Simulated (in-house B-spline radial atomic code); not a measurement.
## RPA and G0W0 on SCAN: Cm3+

Configuration [Rn] 5f7, highest spin, mean-field start SCAN. Computed with a B-spline radial code for spherical atoms: all electrons, scalar-relativistic (spin-free one-electron X2C), finite nucleus, each spin shell either full or empty, empty states to l = 9 with an (l + 1/2)⁻⁴ tail; G0W0 by contour deformation at full frequency.

Without the two-electron picture change, the correlation of inner shells comes somewhat too large for so heavy an element.

Command:
```bash
python run_gw.py task.json out
```
Settings (radii: box in bohr, nucleus in fm):
```
Z                        96
electrons                93
configuration            [Rn] 5f7
hamiltonian              x2c
method                   scan,scan
lmax                     9
rms_radius               5.81532
spin_polarised           True
box_radius               14.14
intervals                67
```

Cost of the run: 14 s on 1 thread of Arm Neoverse N1, with other jobs on the host.

Energies (hartree):

| term | value |
| --- | --- |
| mean-field total | -31235.94409 |
| Hartree-Fock functional on these orbitals | -31226.28726 |
| direct second order | -9.9235 |
| second-order exchange | 2.4583 |
| SOSEX correction | 2.299 |

Question: What is the RPA correlation energy, and what remains with SOSEX?

Answer: RPA gives -8.682 hartree (-2.54 eV per electron); RPA + SOSEX gives -6.383, and the second-order doubles -7.4651 hartree (no singles). SOSEX takes back 26 % of the RPA value.

Quasi-particle levels (eV):

```
  level  occupied  mean field  Σx - vxc     Σc  QP weight     G0W0
  5f up       yes      -32.13     -8.29      ?          ?        ?
6p down       yes      -49.01     -4.79  -1.05      0.935   -54.84
5f down        no     -27.170     12.57  -6.82      0.904  -21.419
```

G0W0 = mean field + (Σx - vxc) + Σc, with Σc (partial-wave tail included) taken at the quasi-particle energy. Only the outer levels were computed. Levels of low weight are left out.

Question: Where does G0W0 put 5f up?

Answer: At -39.60 eV, with Σc = 0.82 eV and a quasi-particle weight of 0.904. The tabulated removal energy is 37.7 ± 0.4 eV (NIST, semi-empirical); the calculation leaves out spin-orbit coupling, Breit and QED terms, and what these don't explain is the method's own error.
